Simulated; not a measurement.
Reactions of C2H9BO2Si, SMILES `COB(C)O[SiH3]`.

Isolated molecules relaxed with PBE0-D4/def2-TZVP; ΔE leaves out vibrations. CBS: MP2 limit from def2 TZ/QZ plus the TZ coupled-cluster correction, frozen cores. DFT in def2-TZVPP. def2 core potentials past Kr. For Se, Sn outer-core shells are correlated without core-valence functions, which leaves a few kJ/mol of doubt a bond. Scalar relativity is left out up to krypton. One conformer a species, not always the lowest.

| reaction | CCSD(T)/CBS(def2) (kJ/mol) |
| --- | --- |
| `COB(C)O[SiH3]` + `C[O][Sn][OH]` → `COB(C)OC` + `[OH][Sn][O][SiH3]` | ? |
| `COB(C)O[SiH3]` + `[SH][SnH2][SeH]` → `CB(S)O[SiH3]` + `C[O][SnH2][SeH]` | 107 |
| `COB(C)O[SiH3]` + `[AlH2][SiH2]O[SiH3]` → `CO[B](C)[AlH2]` + `[SiH3]O[SiH2]O[SiH3]` | 36 |
| `COB(C)O[SiH3]` + `OB1N[SiH2]1` → `COB(C)O` + `[SiH3]OB1N[SiH2]1` | -9 |
| `COB(C)O[SiH3]` + `C#C[SiH](F)OC` → `CB(F)O[SiH3]` + `C#C[SiH](OC)OC` | 29 |
| `COB(C)O[SiH3]` + `O[SiH2][SeH]` → `O[SiH2][Se][SiH3]` + `COB(C)O` | ? |
| `COB(C)O[SiH3]` + `C[CH](O)[SnH3]` → `COB(O)O[SiH3]` + `C[CH](C)[SnH3]` | -157 |
| `COB(C)O[SiH3]` + `CO[SiH2]F` → `COB(C)F` + `CO[SiH2]O[SiH3]` | 14 |
| `COB(C)O[SiH3]` + `CO[SiH](O)[SiH3]` → `O[SiH]([SiH3])O[SiH3]` + `COB(C)OC` | -14 |
| `COB(C)O[SiH3]` + `[OH][SnH3]` → `[SiH3][O][SnH3]` + `COB(C)O` | ? |

(1) Fill in the missing values. (An estimate is asked.)

Largest T1 diagnostic: 0.017, for `C[O][Sn][OH]`.

Results:

(1) Computed: `COB(C)O[SiH3]` + `C[O][Sn][OH]` → `COB(C)OC` + `[OH][Sn][O][SiH3]`: -24.2 kJ/mol; `COB(C)O[SiH3]` + `O[SiH2][SeH]` → `O[SiH2][Se][SiH3]` + `COB(C)O`: +20.3 kJ/mol; `COB(C)O[SiH3]` + `[OH][SnH3]` → `[SiH3][O][SnH3]` + `COB(C)O`: -18.1 kJ/mol.

Wall-clock times of runs on species here (6 to 15 atoms): PBE0-D4/def2-TZVPP single point (28 runs), 0.8 to 17 s each on 2 to 4 threads, plus one NVIDIA H100 GPU for 4 of the runs; PBE0-D4/def2-TZVP vibrational analysis (19 runs), 21 s to 7.6 min each on 2 to 4 threads, plus one NVIDIA H100 GPU for one of the runs. They ran on various AMD EPYC, Arm Neoverse and Intel Xeon processors (where recorded). Some hosts and some GPUs were shared, and the program was a development build.
